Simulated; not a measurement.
Reactions of `CC[NH][SnH3]`.

Calculated with an electronic-structure code (gas phase, PBE0-D4/def2-TZVP geometries, no zero-point term in ΔE). CCSD(T)/CBS is the MP2 limit (def2-TZVPP, def2-QZVPP) plus CCSD(T) − MP2 in def2-TZVPP, frozen cores. This one scheme is used for every species. Elements past krypton have def2 core potentials. For Ge, Se, Sn outer-core shells are correlated without core-valence functions, which leaves a few kJ/mol of doubt a bond. Scalar relativity is left out up to krypton. One conformer a species, not always the lowest.

Order these by ΔE at CCSD(T)/CBS, lowest first. (Best estimate.)
A. `CC[NH][SnH3]` + H₂Se → `[SeH][SnH3]` + `CCN`
B. `CC[NH][SnH3]` + `N#CO` → `CCOC#N` + `[NH2][SnH3]`
C. `CC[NH][SnH3]` + `[CH3][GeH2][SH]` → `C[S][GeH2][CH3]` + `C[NH][SnH3]`
D. `CC[NH][SnH3]` + `F[SiH2][SiH2]Cl` → `F[SiH2][SnH3]` + `CCN[SiH2]Cl`
E. `CC[NH][SnH3]` + `O[SiH3]` → `[SiH3][O][SnH3]` + `CCN`

D (-1.09 eV), A (-0.91 eV), E (-0.46 eV), B (-0.11 eV), C (+0.24 eV).

Largest T1 diagnostic: 0.014, for `N#CO`.

Wall-clock times of runs on species here: PBE0-D4/def2-TZVP vibrational analysis (14 runs), 4.5 s to 3.5 min each. They ran on 2 to 4 threads of various AMD EPYC, Arm Neoverse and Intel Xeon processors (where recorded). Some shared hosts; development build.
